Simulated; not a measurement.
Isolated molecules relaxed with PBE0-D4/def2-TZVP; ΔE leaves out vibrations. CCSD(T)/CBS is the MP2 limit (def2-TZVPP, def2-QZVPP) plus CCSD(T) − MP2 in def2-TZVPP, frozen cores. Functionals use def2-TZVPP. For Ge, Se outer-core shells are correlated without core-valence functions, which leaves a few kJ/mol of doubt a bond. Scalar relativity is left out up to krypton.

Reaction (redistribution): `F[SiH]1[SiH2][Se]1` + `C#[C][GeH2][SiH3]` → `[SiH2]1[SiH2][Se]1` + `FC#[C][GeH2][SiH3]`

`F[SiH]1[SiH2][Se]1`:

Z-matrix (Å, degrees):
```
Si
Si 1 2.249
Se 1 2.260 2 61.8
F 1 1.596 2 121.1 3 105.9
H 1 1.476 2 126.6 3 -103.6
H 2 1.481 1 121.1 3 -101.7
H 2 1.482 1 123.6 3 101.1
```

`C#[C][GeH2][SiH3]`:

```xyz
10

C    -1.286    2.170    1.138
C    -0.389    1.450    0.777
Ge    0.974    0.266    0.178
Si   -0.065   -1.601   -0.874
H    -2.072    2.813    1.461
H     1.804   -0.158    1.400
H     1.877    1.039   -0.796
H    -0.880   -1.135   -2.025
H    -0.940   -2.300    0.102
H     0.977   -2.543   -1.360
```

`[SiH2]1[SiH2][Se]1`:

Cartesian coordinates in Å:
```
Si -0.264 -0.164 1.091
Si 0.423 0.324 -1.001
Se -1.230 -1.234 -0.692
H 0.535 -1.029 1.990
H -1.161 0.740 1.848
H 0.001 1.567 -1.690
H 1.696 -0.204 -1.546
```

`FC#[C][GeH2][SiH3]`:

Cartesian coordinates in Å:
```
F -3.811 1.062 0.111
C -2.705 0.440 0.102
C -1.662 -0.159 0.094
Ge 0.023 -1.032 0.076
Si 1.723 0.622 -0.132
H 0.034 -2.014 -1.107
H 0.158 -1.828 1.384
H 3.060 -0.028 -0.146
H 1.532 1.376 -1.398
H 1.647 1.561 1.017
```

CCSD(T)/CBS gives +263.7 kJ/mol.

(1) Another level gave +259.9 kJ/mol. Which?
A. HF/def2-TZVPP
B. CCSD(T)/def2-TZVPP
C. ωB97X-V/def2-TZVPP
D. PBE0/def2-TZVPP

Largest T1 diagnostic among the species: 0.013.

## Answers

(1) A. HF/def2-TZVPP 259.9, PBE0 237.2, CCSD(T)/def2-TZVPP 255.9, ωB97X-V 246.2 kJ/mol.

From PBE to PBE0 (25 % exact exchange), in def2-TZVPP and without D4, ΔE moves by +5.7 kJ/mol.

CCSD(T)/CBS has its own doubt, a few kJ/mol and more with outer-core shells, so smaller differences from it don't rank the levels.

Wall times of runs on species here (7 to 10 atoms): PBE0-D4/def2-TZVPP single point (4 runs), 2.9 to 17 s each; wB97X-V/def2-TZVPP single point (4 runs), 7.5 to 35 s each; PBE0-D4/def2-TZVP relaxation (4 runs), 17 s to 3.4 min each; MP2/def2-QZVPP single point (4 runs), 17 to 77 s each; CCSD(T)/def2-TZVPP single point (4 runs), 52 s to 4 min each; PBE0-D4/def2-TZVP vibrational analysis (3 runs), 99 s to 9.3 min each. They ran on 2 to 4 threads of various Arm Neoverse and Intel Xeon processors (where recorded). Some hosts were shared, so the times are rough. The program was a development build.
